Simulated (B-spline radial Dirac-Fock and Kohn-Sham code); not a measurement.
Compton profile of Rf⁹⁸⁺

System: rutherfordium as Rf⁹⁸⁺, [He] 2s2 2p2 (predicted ground configuration).

Model: the impulse approximation on Dirac-Fock orbitals of the configuration average with a finite nucleus. Program: a radial finite-basis atomic code. pz is in atomic units of momentum; subshell profiles are per electron, for a selection of subshells; open shells are spread over both j values by their weights.

```tsv
pz	J total	J 1s1/2	J 2p1/2	J 2p3/2
0	0.07789	0.00600	0.00999	0.0126
1.4	0.07773	0.00600	0.00999	0.0126
2.1	0.07753	0.00599	0.00999	0.0126
3	0.07715	0.00599	0.00999	0.0126
4.4	0.07630	0.00598	0.00998	0.0126
6.4	0.07457	0.00595	0.00998	0.0126
9.3	0.07109	0.00590	0.00994	0.0125
14	0.06360	0.00578	0.00978	0.0121
20	0.05240	0.00557	0.00929	0.0111
29	0.03654	0.00515	0.00793	0.00850
42	0.02127	0.00441	0.00537	0.00465
62	0.01111	0.00325	0.00242	0.00146
90	0.005770	0.00197	0.000763	0.000288
130	0.002591	0.000947	0.000188	4.04e-05
```

J(0) = 0.07789. The 2s1/2 subshell gives the largest part, 54 %.

Mean momentum ⟨p⟩ by subshell (a.u.): 1s1/2 145, 2s1/2 52.9, 2p1/2 67.4, 2p3/2 49.7.

Values without a named source are computed, but for edge energies of neutral atoms, which are taken from tables.
